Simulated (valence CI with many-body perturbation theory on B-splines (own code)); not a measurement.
**Forbidden lines of Mt⁷⁵⁺**

Computed by configuration interaction combined with many-body perturbation theory (CI+MBPT): six valence electrons over a frozen Dirac-Fock core [Ar] 3d10, a basis of 9 s, 9 p, 8 d, 6 f, 3 g, 1 h functions for each j, with the one-electron correlation potential Σ1 (screened to all orders), the two-electron term Σ2, the three-electron term Σ3, Breit, model QED; selected single and double excitations, second order for the rest, scaled by the run's own slope (own B-spline code, finite nucleus).

No measured spectrum was set against this ion. As an estimate, large intervals hold to a few tenths of a per cent, small ones and those within an open d or f shell to about a per cent. Among the levels kept, up to 890 cm⁻¹ of a level comes from second order outside the variational space, and about a tenth of that is noise between levels of different J, which matters for small intervals.

Lines 1 to 15 of 15 in falling wavelength, among levels below 1119.5 eV, chosen from the decays that carry over 1 % of a level's rate. Wavelengths and rates use the calculated energies. Electric multipoles are in the length gauge with retardation, E1 and E2 with the static RPA response of the core. M1 uses the relativistic operator with retardation. S is in atomic units (e²a₀⁴ for E2 and M2, e²a₀⁶ for E3), for M1 in squared Bohr magnetons. Weak lines are less certain than strong ones. Lines between different terms over intervals too small for the method are left out, as are lines whose strength nearly cancels.

Levels are named by their leading jj configuration (3d3/2^4 stands for four electrons in 3d with j = 3/2), which in mixed levels can hold well under half, so a name can repeat and another be missing. Letters in brackets count levels of one name in rising energy.

```
λ vac (Å)                               Upper                           Lower  Type   A (s⁻¹)  S (a.u.)
     2307      (4s^2 4p1/2^2 4p3/2 4d3/2) J=0  (4s^2 4p1/2^2 4p3/2 4d3/2) J=2    E2  5.48e-02  3.20e-03
    803.8          (4s^2 4p1/2^2 4p3/2^2) J=0      (4s^2 4p1/2^2 4p3/2^2) J=2    E2  1.21e+01  3.63e-03
    87.14      (4s^2 4p1/2^2 4p3/2 4d5/2) J=4  (4s^2 4p1/2^2 4p3/2 4d3/2) J=3    M1  1.67e+07  3.69e+00
    42.48      (4s^2 4p1/2^2 4p3/2 4d3/2) J=0      (4s^2 4p1/2^2 4p3/2^2) J=2    M2  1.09e-02  1.34e-12
    28.43      (4s^2 4p1/2^2 4p3/2 4d5/2) J=4      (4s^2 4p1/2^2 4p3/2^2) J=2    M2  2.11e+05  3.15e-05
    15.84            (4s^2 4p1/2 4p3/2^3) J=1      (4s^2 4p1/2^2 4p3/2^2) J=0    M1  1.30e+09  5.75e-01
    15.81      (4s^2 4p1/2 4p3/2^2 4d3/2) J=0  (4s^2 4p1/2^2 4p3/2 4d3/2) J=1    M1  3.99e+09  5.85e-01
    15.70  (4s^2 4p1/2 4p3/2^2 4d3/2) J=2 [a]  (4s^2 4p1/2^2 4p3/2 4d3/2) J=2    M1  2.12e+09  1.52e+00
    15.60      (4s^2 4p1/2 4p3/2^2 4d3/2) J=4  (4s^2 4p1/2^2 4p3/2 4d3/2) J=3    E2  8.43e+08  6.25e-03
    15.60      (4s^2 4p1/2 4p3/2^2 4d3/2) J=4  (4s^2 4p1/2^2 4p3/2 4d3/2) J=3    M1  6.66e+08  8.43e-01
    15.53            (4s^2 4p1/2 4p3/2^3) J=1      (4s^2 4p1/2^2 4p3/2^2) J=2    M1  3.40e+09  1.42e+00
    15.53            (4s^2 4p1/2 4p3/2^3) J=1      (4s^2 4p1/2^2 4p3/2^2) J=2    E2  8.60e+08  2.08e-03
    15.46      (4s^2 4p1/2 4p3/2^2 4d3/2) J=4  (4s^2 4p1/2^2 4p3/2 4d3/2) J=2    E2  3.43e+08  2.43e-03
    15.38            (4s^2 4p1/2 4p3/2^3) J=2      (4s^2 4p1/2^2 4p3/2^2) J=2    M1  2.02e+09  1.36e+00
    15.38            (4s^2 4p1/2 4p3/2^3) J=2      (4s^2 4p1/2^2 4p3/2^2) J=2    E2  1.31e+09  5.05e-03
```

Timing: the run behind this took 12 min on one thread of Intel Xeon at 2.3 GHz. The host was shared, so the time is rough.
